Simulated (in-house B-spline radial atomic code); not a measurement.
The outermost shell (largest non-relativistic mean radius) with and without relativity; Dirac values are averaged over j. Computed with an all-electron radial atomic-structure program (B-spline basis): non-relativistic Hartree-Fock and Dirac-Hartree-Fock, averages of the configuration (point nuclei without relativity, finite nuclei with it).

```json
{"ion": "Sc5+", "configuration": "[Ne] 3s2 3p4", "outermost shell": "3p", "radius non-relativistic (bohr)": "1.0607", "radius Dirac (bohr)": "1.059", "radius change (%)": "-0.16181", "level non-relativistic (eV)": "-112.766", "level Dirac (eV)": "-112.86", "spin-orbit splitting (eV)": "0.63921"}
{"ion": "Lu5+", "configuration": "[Xe] 4f12", "outermost shell": "5p", "radius non-relativistic (bohr)": "1.3271", "radius Dirac (bohr)": "1.2856", "radius change (%)": "-3.1286", "level non-relativistic (eV)": "-97.812", "level Dirac (eV)": "-100.82", "spin-orbit splitting (eV)": "8.7706"}
{"ion": "Lr5+", "configuration": "[Rn] 5f12", "outermost shell": "6p", "radius non-relativistic (bohr)": "1.5016", "radius Dirac (bohr)": "1.3917", "radius change (%)": "-7.3206", "level non-relativistic (eV)": "-88.244", "level Dirac (eV)": "-96.47", "spin-orbit splitting (eV)": "23.31"}
```

Run times: 6 timed runs behind this took 0.03 to 1.9 s of wall time each (median 0.49 s), on one thread (processor not recorded).
